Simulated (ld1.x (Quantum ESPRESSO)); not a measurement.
**PBEsol ultrasoft dataset for Tb (Z = 65), fully relativistic all-electron reference.**

ld1.x (Quantum ESPRESSO) 7.5 was run on this input:

```
&input
   title='Tb', zed=65., rel=2, dft='PBESOL', iswitch=3,
   config='[Xe] 4f9 5d0 6s2 6p0', rel_dist='average',
   nld=7, rlderiv=3.70, eminld=-13.0, emaxld=5.0, deld=0.04
 /
 &inputp
   pseudotype=3, tm=.true., lloc=-1, rcloc=3.00,
   nlcc=.true., new_core_ps=.true.,
   which_augfun='PSQ', rmatch_augfun=0.50,
   file_pseudopw='Tb.UPF', file_wfcaegen='ae.wfc', file_wfcncgen='nc.wfc', file_beta='beta', file_chi='chi', file_wfcusgen='us.wfc'
 /
8
5S  1  0   2.00   0.00  0.50  0.70  0.0
6S  2  0   2.00   0.00  0.50  0.70  0.0
5P  2  1   6.00   0.00  2.75  3.40  0.0
6P  3  1   0.00   0.00  2.75  3.40  0.0
4D  3  2  10.00   0.00  0.95  1.10  0.0
5D  4  2   0.00   0.00  0.95  1.10  0.0
4F  4  3   9.00   0.00  1.35  1.50  0.0
4F  4  3   0.00   3.25  1.35  1.50  0.0
 &test
   configts(1)='4d10 4f9 5s2 5p6 5d0 6s2 6p0'
 /
```

Command:

```bash
ld1.x < Tb.in > Tb.out
```

Resulting log (shortened: banner, matrices, multipoles, cross overlaps and the repeated all-electron block are left out):

```
[... start of the log left out ...]
     Wfc 6P LC norm =  0.99998667 SC norm =  0.00001315 missing  0.00000018

     Wfc 6P LC norm =  0.99998817 SC norm =  0.00000984 missing  0.00000200

     Wfc 4D LC norm =  0.99902925 SC norm =  0.00097075 missing  0.00000000

     Wfc 4D LC norm =  0.99905634 SC norm =  0.00094366 missing  0.00000000

     Wfc 5D LC norm =  0.99995148 SC norm =  0.00004847 missing  0.00000005

     Wfc 5D LC norm =  0.99995600 SC norm =  0.00004160 missing  0.00000240

     Wfc 4F LC norm =  0.99946358 SC norm =  0.00053642 missing  0.00000000

     Wfc 4F LC norm =  0.99947730 SC norm =  0.00052263 missing  0.00000006
      Wfc-us  5S rcutus= 0.705  Estimated cut-off energy=   188.67 Ry
      Wfc-us  6S rcutus= 0.705  Estimated cut-off energy=   195.38 Ry
      Wfc-us  5P rcutus= 3.406  Estimated cut-off energy=     7.79 Ry
      Wfc-us  5P rcutus= 3.406  Estimated cut-off energy=     7.68 Ry
      Wfc-us  6P rcutus= 3.406  Estimated cut-off energy=     6.02 Ry
      Wfc-us  6P rcutus= 3.406  Estimated cut-off energy=    14.42 Ry
      Wfc-us  4D rcutus= 1.106  Estimated cut-off energy=   101.09 Ry
      Wfc-us  4D rcutus= 1.106  Estimated cut-off energy=   100.84 Ry
      Wfc-us  5D rcutus= 1.106  Estimated cut-off energy=    81.14 Ry
      Wfc-us  5D rcutus= 1.106  Estimated cut-off energy=    80.51 Ry
      Wfc-us  4F rcutus= 1.493  Estimated cut-off energy=    71.48 Ry
      Wfc-us  4F rcutus= 1.493  Estimated cut-off energy=    71.39 Ry
      Wfc-us  4F rcutus= 1.493  Estimated cut-off energy=    62.68 Ry
      Wfc-us  4F rcutus= 1.493  Estimated cut-off energy=    62.51 Ry

 %%%%%%%%%%%%%%%%%%%%%%%%%%%%%%%%%%%%%%%%%%%%%%%%%%%%%%%%%%%%%%%%%%%%%%%%%%%%%%
     Error in routine find_q (1):
     too many iterations
 %%%%%%%%%%%%%%%%%%%%%%%%%%%%%%%%%%%%%%%%%%%%%%%%%%%%%%%%%%%%%%%%%%%%%%%%%%%%%%

     stopping ...
```

The run stopped because no Bessel wave vectors were found that match the logarithmic derivative at the chosen radius.

The run took about 0.29 s on one core of a shared server CPU.
